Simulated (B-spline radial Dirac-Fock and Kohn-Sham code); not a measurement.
EELS cross sections of the Ac M3 (3p3/2) edge

System: the Ac atom, configuration [Rn] 6d1 7s2. Method: the first Born approximation with generalised oscillator strengths from a Dirac-Hartree-Slater potential (longitudinal and transverse terms; continuum final states only, so no white lines or fine structure). Computed with a B-spline atomic structure program. The edge is taken at 3909.0 eV (tabulated value).

The run's input, task.json:

```json
{"items": [{
  "Z": 89,
  "q": 0,
  "cfg": [[1, 0, 2], [2, 0, 2], [2, 1, 6], [3, 0, 2], [3, 1, 6], [3, 2, 10], [4, 0, 2], [4, 1, 6], [4, 2, 10], [4, 3, 14], [5, 0, 2], [5, 1, 6], [5, 2, 10], [6, 0, 2], [6, 1, 6], [6, 2, 1], [7, 0, 2]],
  "A": 227,
  "rrms": 5.6697,
  "do": "eels",
  "beams": [[60, 5], [60, 20], [80, 5], [80, 10], [100, 10], [100, 20], [120, 50], [120, 100], [200, 5], [200, 10], [200, 20], [200, 50], [300, 10], [300, 20]],
  "edges": {"M3": 3909.0}
}]}
```

Launch: `python xray2_run.py task.json out`

Generalised oscillator strength df/dE of the whole subshell in 10⁻³ per eV, against momentum transfer:

```csv
q (1/a₀),3 eV above,30 eV above,80 eV above,250 eV above
0.0400,0.708,0.710,0.702,0.659
0.0527,0.708,0.710,0.702,0.659
0.0695,0.708,0.710,0.702,0.659
0.0916,0.708,0.710,0.702,0.659
0.121,0.708,0.710,0.702,0.659
0.159,0.708,0.710,0.702,0.659
0.210,0.708,0.710,0.702,0.659
0.277,0.708,0.711,0.702,0.659
0.365,0.708,0.711,0.702,0.660
0.481,0.708,0.711,0.702,0.660
0.634,0.708,0.712,0.703,0.660
0.836,0.708,0.714,0.703,0.661
1.10,0.708,0.716,0.705,0.662
1.45,0.707,0.720,0.708,0.664
1.91,0.706,0.726,0.713,0.668
2.52,0.704,0.737,0.722,0.674
3.33,0.700,0.754,0.736,0.684
4.39,0.691,0.778,0.756,0.699
5.78,0.672,0.804,0.778,0.719
7.62,0.628,0.815,0.787,0.733
10.0,0.542,0.766,0.741,0.706
13.2,0.398,0.602,0.587,0.579
17.5,0.222,0.347,0.341,0.349
23.0,0.0843,0.133,0.132,0.138
30.3,0.0214,0.0329,0.0328,0.0347
40.0,0.00389,0.00533,0.00537,0.00572
```

As q goes to zero the values tend to the optical oscillator strength. At 250 eV above the edge the largest value on this grid is at q = 7.62 per a₀; a free electron at rest would take up the loss of 4159 eV at q = 17.5 per a₀, where the Bethe ridge forms once the loss is well above the edge energy.
